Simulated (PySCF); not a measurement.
Working out the ionisation energy of Am

Am [Rn] 5f7 7s2 (8S) → Am⁺ [Rn] 5f7 7s1 (9S). Calculation: PySCF 2.14, in cc-pVDZ-X2C (9s8p6d4f1g, 100 functions); scalar relativity by spin-free X2C-1e. Frozen: [Xe] 4f14 5d10. Energies in hartree (1 hartree = 27.21139 eV):

```
            part     Am (lower)    Am⁺ (upper)
             UHF  -30384.872030  -30384.696137
CCSD correlation      -0.477077      -0.443882
             (T)      -0.018068      -0.014283
```

Problem. What does Hartree-Fock give?

Solution. (-30384.696137) − (-30384.872030) = 0.175893 hartree = 4.786 eV.

Problem. What do CCSD and CCSD(T) give?

Solution. The CCSD correlation energies differ by 0.033195 hartree = 0.903 eV and the triples by 0.003785 hartree = 0.103 eV, so CCSD gives 5.689 eV and CCSD(T) 5.792 eV.

Measured between the centres of the two terms (NIST): 5.974 eV, so CCSD(T) (valence) is off by -0.182 eV.

A double-zeta basis recovers only part of the correlation energy.

What remains against the reference includes basis incompleteness, the frozen core and higher excitations.
